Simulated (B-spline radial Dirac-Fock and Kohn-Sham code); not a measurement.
Method: Dirac-Fock ΔSCF + Breit + QED. Computed with a radial finite-basis atomic code. Free atoms and ions in their tabulated ground configurations, energies from the vacuum level.

Task: Order these levels by binding energy, lowest first.
A. S⁶⁺ 1s
B. Ho⁴⁺ 3d5/2
C. Ce⁷⁺ 3s
D. Re⁺ 3d3/2
E. Sr⁷⁺ 2s
F. Rg 4d3/2

Result: B (1416.4 eV), C (1552.4 eV), F (1605.4 eV), D (1968.5 eV), E (2345.0 eV), A (2595.3 eV).
